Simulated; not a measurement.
A set of 12 reactions (group exchange), with CCSD(T)/CBS values in kJ/mol:

| reaction | ΔE |
| --- | --- |
| `CC[Te]C` + `FC(F)F` → `C[Te]C(F)(F)F` + `CC` | 22.4 |
| `[CH3][Cd][OH]` + CH₄ → `[CH3][Cd][CH3]` + H₂O | 43.1 |
| `N=[CH][AlH2]` + `CC(C)(N)CN` → `N=[CH][AlH][NH2]` + `CC(C)CN` | -156.8 |
| `[NH]=[Nb]([NH2])([OH])[F]` + `CCCOC` → `C[O][Nb](=[NH])([OH])[F]` + `CCCN` | -50.0 |
| `B[Te][SiH2]N` + `CF` → `N[SiH2]F` + `B[Te]C` | -164.7 |
| `BB(F)OC` + `[SiH3][SiH3]` → `B[SiH2][SiH3]` + `COBF` | -16.0 |
| `[SiH3]NB[SeH]` + `CC(N)S` → `CC(N)([SiH3])S` + `NB[SeH]` | 45.4 |
| `BCN(B)C` + `C#COC(C)F` → `BC(F)OC#C` + `BN(C)CC` | 36.2 |
| `[SiH3][SiH2]Br` + `BC=C` → `BC(=C)[SiH2][SiH3]` + HBr | 93.9 |
| `N=[CH][AlH2]` + `CB(F)[SiH3]` → `CB(F)[SiH2][AlH2]` + `C=N` | -26.5 |
| `B[Si](C)(F)S` + `CCC#CF` → `BCC#CF` + `C[Si](C)(F)S` | -65.8 |
| `COB(S)S` + `B[CH2][GaH2]` → `CB[CH2][GaH2]` + `OB(S)S` | -96.3 |

Calculated with an electronic-structure code (gas phase, PBE0-D4/def2-TZVP geometries, no zero-point term in ΔE). CCSD(T)/CBS is the MP2 limit (def2-TZVPP, def2-QZVPP) plus CCSD(T) − MP2 in def2-TZVPP, frozen cores. This one scheme is used for every species. Functionals use def2-TZVPP. B3LYP here is the variant with VWN-RPA as its local correlation; programs differ in this. Elements past krypton have def2 core potentials. For Br, Cd, Ga, Nb, Se, Te outer-core shells are correlated without core-valence functions, which leaves a few kJ/mol of doubt a bond. Scalar relativity is left out up to krypton. Each species was taken in one conformer, which may not be the lowest. Close contacts that the SMILES don't draw, and that count in the energies: S···B 2.10 Å in `B[Si](C)(F)S`.

(1) Give the mean, mean absolute and largest difference (level minus CCSD(T)/CBS, kJ/mol) for: PBE0-D4, B3LYP-D4, ωB97X-V, PBE, B3LYP, HF/def2-TZVPP, MP2/def2-TZVPP, SCS-MP2/def2-TZVPP, CCSD/def2-TZVPP, HF/def2-QZVPP, MP2/def2-QZVPP, SCS-MP2/def2-QZVPP, HF/CBS(def2), CCSD/CBS(def2). (Best estimate.)

The largest T1 diagnostic in the set is 0.020, for `[NH]=[Nb]([NH2])([OH])[F]` (customary mark 0.02).

CCSD(T)/CBS is a level of theory with its own doubt, and the functionals carry their triple-zeta basis error, so these figures describe this set and don't rank the functionals.

## Answers

(1) Computed: 
```tsv
level	mean	mean absolute	largest
PBE0-D4	1.0	6.9	20.7
B3LYP-D4	0.6	3.7	12.0
ωB97X-V	1.8	3.8	10.6
PBE	1.1	8.5	33.0
B3LYP	1.1	4.9	-11.1
HF/def2-TZVPP	2.9	12.3	-50.8
MP2/def2-TZVPP	-0.1	3.0	8.0
SCS-MP2/def2-TZVPP	1.3	3.0	7.5
CCSD/def2-TZVPP	0.4	2.4	-6.1
HF/def2-QZVPP	2.9	12.7	-51.8
MP2/def2-QZVPP	-0.3	2.8	6.8
SCS-MP2/def2-QZVPP	0.9	3.5	8.1
HF/CBS(def2)	2.9	12.8	-51.9
CCSD/CBS(def2)	0.0	2.2	-9.3
```

Wall times of runs on species here (2 to 18 atoms): PBE0-D4/def2-TZVPP single point (47 runs), 0.2 to 22 s each on 2 to 4 threads, plus one NVIDIA H100 GPU for one of the runs; wB97X-V/def2-TZVPP single point (47 runs), 0.5 to 34 s each on 2 to 4 threads, plus one NVIDIA H100 GPU for one of the runs; PBE0-D4/def2-TZVP relaxation (47 runs), 0.8 s to 2 min each on 2 to 4 threads, plus one NVIDIA H100 GPU for 3 of the runs; PBE0-D4/def2-TZVP vibrational analysis (34 runs), 0.8 s to 17 min each on 2 to 4 threads. They ran on various AMD EPYC, Arm Neoverse and Intel Xeon processors (where recorded). Some hosts and some GPUs were shared, and the program was a development build.
